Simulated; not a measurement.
Neutral californium, configuration [Rn] 5f9.5 6d1 7s1 7p0.5 (fractional occupations, a model configuration). Method: Dirac Kohn-Sham, LDA (Slater exchange, Perdew-Wang correlation), spin-unpolarised, spherical densities, finite nucleus; open shells fill j = l - 1/2 first; Fermi nuclear charge, rms radius 5.84 fm (estimated from 0.836 A^(1/3) + 0.57 fm); computed with a radial shooting solver on a logarithmic mesh with Libxc functionals.

Spin-orbit splittings of the eigenvalues, e(l+1/2) - e(l-1/2), with zeta = 2 splitting/(2l+1) and mean radii in bohr:

| shell | occ. | splitting (eV) | zeta (eV) | <r> j=l-1/2 | <r> j=l+1/2 |
|---|---|---|---|---|---|
| 2p | 6 | 5260 | 3507 | 0.04102 | 0.05209 |
| 3p | 6 | 1232 | 821.2 | 0.1250 | 0.1448 |
| 3d | 10 | 240.5 | 96.22 | 0.1244 | 0.1301 |
| 4p | 6 | 331.6 | 221.0 | 0.2859 | 0.3242 |
| 4d | 10 | 59.53 | 23.81 | 0.3184 | 0.3295 |
| 4f | 14 | 16.32 | 4.662 | 0.3132 | 0.3185 |
| 5p | 6 | 84.83 | 56.55 | 0.6083 | 0.6894 |
| 5d | 10 | 12.61 | 5.045 | 0.7574 | 0.7854 |
| 5f | 9.5 | 1.657 | 0.4734 | 1.160 | 1.207 |
| 6p | 6 | 13.21 | 8.807 | 1.452 | 1.730 |
| 6d | 1 | 0.5049 | 0.2020 | 3.241 | 3.615 |
| 7p | 0.5 | 0.6652 | 0.4435 | 5.177 | 6.295 |

Timing: the calculation behind this took 0.31 s of wall time on one thread (processor not recorded).
